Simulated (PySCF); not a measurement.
Predicted microwave data (wB97X-D/def2-SVPD in PySCF (dipole) on a GFN2-xTB geometry, gas phase) for one isomer of C6H13N:

- Rotational constants: A = 4300, B = 2237, C = 1628 MHz
- Dipole components: |μa| = 0.69 D, |μb| = 1.04 D, |μc| = 0.44 D
- Inertial defect: -33.06 u·Å²
- κ: -0.54

Question: Which structure is it? (One computed conformer of each.)
A. `[NH2:1][CH:2]1[CH2:3][CH2:4][CH2:5][CH2:6][CH2:7]1` with H–N1–C2–C3 62° and 180°, N1–C2–C3–C4 178°, C2–C3–C4–C5 58°, C3–C4–C5–C6 -58°, C4–C5–C6–C7 58°
B. `[CH2:1]=[CH:2][C@@H:3]([CH3:4])[CH2:5][CH2:6][NH2:7]` with C1–C2–C3–C4 115°, C2–C3–C5–C6 62°, C3–C5–C6–N7 -177°, C5–C6–N7–H -63° and 178°
C. `[CH3:1][CH2:2][C@H:3]([CH3:4])[N:5]1[CH2:6][CH2:7]1` with C1–C2–C3–C4 -67°, C2–C3–N5–C6 -83°

Answer: A. It is NC1CCCCC1, an asymmetric top. The candidates at the same level (rigid rotor, commonest isotopes):

| SMILES | A (MHz) | B (MHz) | C (MHz) | μa (D) | μb (D) | μc (D) | Δ (u·Å²) | point group | rotor |
| --- | --- | --- | --- | --- | --- | --- | --- | --- | --- |
| NC1CCCCC1 | 4300 | 2237 | 1628 | 0.69 | 1.04 | 0.44 | -33.06 | – | asymmetric top |
| CC[C@H](C)N1CC1 | 4793 | 1708 | 1379 | 0.00 | 0.20 | 1.06 | -34.86 | C1 | asymmetric top |
| C=C[C@@H](C)CCN | 3670 | 1550 | 1171 | 0.19 | 0.06 | 1.25 | -32.19 | C1 | asymmetric top |

`C=C[C@@H](C)CCN` has B 31 % too low; `CC[C@H](C)N1CC1` has B 24 % too low. No structure here is proved a minimum.

Cost: 3 timed runs behind this (TDDFT wB97X-D/def2-SVPD; inputs of 20 atoms) took 38 s to 1.7 min of wall time each, on one thread of Intel Xeon Platinum 8375C (where recorded). Some hosts were shared, so the times are rough.
